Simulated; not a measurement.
The same atomization along the group B, Al, Ga.

Computed with an electronic-structure code on PBE0-D4/def2-TZVP structures; ΔE is electronic, products minus reactants. CCSD(T)/CBS adds triple-zeta CCSD(T) − MP2 to the extrapolated MP2 energy (def2 sets, frozen cores). This one scheme is used for every species, atoms too. Functionals use def2-TZVPP. Open shells (•) are unrestricted, without spin–orbit coupling. Spin–orbit coupling would lower the free atoms: a little for Al, B, C, S, Si; clearly for Ga. Bonds to Ga are less sure, by a few kJ/mol each and by 10 to 20 or more in all where they break to atoms, as the def2 sets lack core-valence functions. Scalar relativity is left out up to krypton. Each species was taken in one conformer, which may not be the lowest. Close contacts that the SMILES don't draw, and that count in the energies: S···Ga 2.84 Å in `[CH3][GaH][SiH2]S`.

```tsv
reaction	B2PLYP (kcal/mol)	ωB97X-V (kcal/mol)	PBE0-D4 (kcal/mol)	CCSD(T)/CBS(def2) (kcal/mol)
`CB[SiH2]S` → C• + B• + 7 H• + S• + Si•	868.7	884.9	880.4	877.6
`[CH3][AlH][SiH2]S` → C• + Al• + 7 H• + S• + Si•	800.3	819.3	809.0	814.6
`[CH3][GaH][SiH2]S` → C• + Ga• + 7 H• + S• + Si•	784.4	803.3	795.4	800.8
```

Largest T1 diagnostic: 0.018, for Al•.

For atomizations the MP2-based limit and the directly extrapolated one differ by several kJ/mol either way, and by 10 to 25 for some Ge, Se and Sn compounds, so smaller differences from it don't rank the levels.

Wall-clock times of runs on species here (11 atoms): PBE0-D4/def2-TZVPP single point (3 runs), 3.2 to 3.6 s each on 2 to 4 threads; wB97X-V/def2-TZVPP single point (3 runs), 8 to 11 s each on 2 to 4 threads; CCSD(T)/def2-TZVPP single point (3 runs), 89 s to 6 min each on 2 to 4 threads; PBE0-D4/def2-TZVP vibrational analysis, 2.7 min on 2 threads. They ran on Arm Neoverse V1 or Arm Neoverse V2. The hosts were shared with other jobs. The program was a development build.
